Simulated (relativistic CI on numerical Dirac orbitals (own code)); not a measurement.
Radial Dirac CI calculation of Rn.

Command:

```sh
python run_levels.py task.json out
```

Input:

```
atom Rn  Z=86  charge=0  electrons=86
nucleus A=222  rms_radius_fm=5.6915
hamiltonian dirac-coulomb  breit=on  qed=on  c_scale=1.25
orbitals kli  potential=per-configuration
slater_scale 1.2
correlation none
mixing on
grid step=0.0125 r_max=129.7
scf mixing=0.4 start=green max_iterations=150 tolerance=2e-08 node_fill=0.05
configurations
  [Xe] 4f14 5d10 6s2 6p6
  [Xe] 4f14 5d10 6s2 6p5 6d
end
```

Output:

```
SCF 1: [Xe] 4f14 5d10 6s2 6p6
 iter      energy (Ha)   residual   last orbital (Ha)
    1    -22876.124335   1.53e+00     -0.48461
    2    -22884.964692   5.60e-01     -0.33210
    3    -22885.738824   2.52e-01     -0.36030
    4    -22885.879090   3.42e-02     -0.40302
    5    -22885.878448   6.79e-03     -0.39531
    6    -22885.880595   5.95e-03     -0.39803
    7    -22885.880068   3.47e-04     -0.39701
    8    -22885.880027   8.17e-06     -0.39699
    9    -22885.880026   1.66e-05     -0.39698
   10    -22885.880028   1.86e-07     -0.39698
   11    -22885.880028   6.52e-09     -0.39698
SCF 2: [Xe] 4f14 5d10 6s2 6p5 6d
 iter      energy (Ha)   residual   last orbital (Ha)
    1    -22876.133309   1.47e+00     -0.06637
    2    -22884.599654   5.61e-01     -0.06030
    3    -22885.399848   2.50e-01     -0.06356
    4    -22885.533430   5.91e-02     -0.06574
    5    -22885.536553   5.10e-03     -0.06413
    6    -22885.537510   1.32e-03     -0.06398
    7    -22885.537717   3.84e-04     -0.06380
    8    -22885.537773   1.22e-04     -0.06377
    9    -22885.537762   2.04e-05     -0.06375
   10    -22885.537759   8.52e-07     -0.06375
   11    -22885.537759   1.45e-07     -0.06375
   12    -22885.537759   4.45e-08     -0.06375
   13    -22885.537759   2.15e-08     -0.06375
   14    -22885.537759   1.13e-08     -0.06375
orbital energies (Ha): 5s -6.8271  5p1/2 -5.1609  5p3/2 -4.4913  5d3/2 -1.9433  5d5/2 -1.8410  6s -0.8432  6p1/2 -0.4684  6p3/2 -0.3970
configuration averages (Ha): Dirac-Coulomb, Breit, QED
  6p6                         -22885.880028   17.902987   14.988257
  6p5 6d                      -22885.537759   17.902646   14.988310
levels: no., configuration, term, J, E (cm-1), weight
   1 6p6                    1S   0                0.0  1.00
   2 6p5 6d                 3P*  0            65824.1  1.00
   3 6p5 6d                 3P*  1            66673.7  0.89
   4 6p5 6d                 3F*  4            67608.5  1.00
   5 6p5 6d                 3P*  2            67992.2  0.61
   6 6p5 6d                 3F*  3            68607.1  0.60
   7 6p5 6d                 1D*  2            69852.4  0.42
   8 6p5 6d                 3D*  3            70124.0  0.66
   9 6p5 6d                 3D*  1            74552.7  0.55
  10 6p5 6d                 3F*  2            86287.7  0.71
  11 6p5 6d                 3D*  2            86468.3  0.39
  12 6p5 6d                 3F*  3            86853.1  0.38
  13 6p5 6d                 1P*  1            91094.9  0.57
lowest total energy -22852.988784 Ha
end: converged
```

Against the reference input this run has: end of the grid at 129.7 bohr, speed of light × 1.25, Slater scale 1.2. The reference run ends at -23552.057070 Ha with Breit and QED terms. With a changed speed of light or nuclear radius the levels are not those of the real ion, and the QED model is not rescaled.

With so few configurations and no correlation, terms lie too far apart (by 10 to 50 % or more near neutrality), their order can be wrong, and levels of other configurations are missing.
